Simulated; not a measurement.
`N[SiH2]C[SiH3]` + `CB1CN1` → `CB1CN1[SiH3]` + `C[SiH2]N`  (ligand exchange at the Si–C bond)

Computed with an electronic-structure code on PBE0-D4/def2-TZVP structures; ΔE is electronic, products minus reactants. CCSD(T)/CBS is the MP2 limit (def2-TZVPP, def2-QZVPP) plus CCSD(T) − MP2 in def2-TZVPP, frozen cores. Functionals use def2-TZVPP. Each species was taken in one conformer, which may not be the lowest.

CCSD(T)/CBS gives -68.8 kJ/mol.

(1) Another level gave -62.5 kJ/mol. Which?
A. CCSD(T)/def2-TZVPP
B. HF/def2-TZVPP
C. PBE0/def2-TZVPP
D. SCS-MP2/def2-TZVPP

Largest T1 diagnostic among the species: 0.012.

## Answers

(1) C. PBE0 -62.5, SCS-MP2/def2-TZVPP -73.8, CCSD(T)/def2-TZVPP -68.6, HF/def2-TZVPP -84.6 kJ/mol.

In def2-TZVPP, CCSD(T) changes the Hartree–Fock value by +16.0 kJ/mol (the triples alone add +1.5 kJ/mol) and MP2 changes it by +13.5 kJ/mol.

CCSD(T)/CBS has its own doubt, a few kJ/mol and more with outer-core shells, so smaller differences from it don't rank the levels.

Wall times of runs on species here: PBE0-D4/def2-TZVP vibrational analysis (3 runs), 96 s to 2.7 min each. They ran on 2 to 4 threads of AMD EPYC 7B13 or Arm Neoverse V1 (where recorded). Some shared hosts; development build.
